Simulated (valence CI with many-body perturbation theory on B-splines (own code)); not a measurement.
## Pa XLIII: key properties

Calculated by configuration interaction combined with many-body perturbation theory (CI+MBPT): three valence electrons over a frozen Dirac-Fock core [Kr] 4d10, radial functions for each j: 7 s, 7 p, 7 d, 7 f, 4 g, 2 h, with the one-electron correlation potential Σ1 (screened to all orders), the two-electron term Σ2, the three-electron term Σ3, Breit, model QED; selected single and double excitations, second order for the rest (own B-spline code, finite nucleus).

No measured spectrum was set against this ion. As an estimate, large intervals hold to a few tenths of a per cent, small ones and those within an open d or f shell to about a per cent. Only levels of the ground parity were solved; by the run's estimate the other parity begins above the list, which can be wrong where configurations are misplaced.

Levels are named by their leading jj configuration (3d3/2^4 stands for four electrons in 3d with j = 3/2), which in mixed levels can hold well under half, so a name can repeat and another be missing.

Rates and lifetimes use the calculated energies. Strong lines usually hold to 10 to 20 %, long lifetimes can be off by a factor of two.

Question: What is the ground level?

Answer: (4f5/2^3) J=9/2, composition 64 % 4f³ ⁴I° + 30 % 4f³ ²H° + 5 % 4f³ ²G°, g = 0.799.

Question: What is the ionisation energy?

Answer: 1981.9 eV; NIST lists 1980 ± 100 eV (theoretical).

Question: How well does LS coupling describe the low levels?

Answer: Among the lowest 20 levels the leading LS term, summed over configurations, holds 50 % on average. For single configurations the figures are 50 % in LS and 92 % in jj coupling. Terms mix most in the J = 9/2 level at 206870 cm⁻¹, where the leading one holds 30 %.

Run time: the calculation behind this needed 89 s (wall time) on one thread of Arm Neoverse N1. The host was shared with other jobs, which can slow a run.
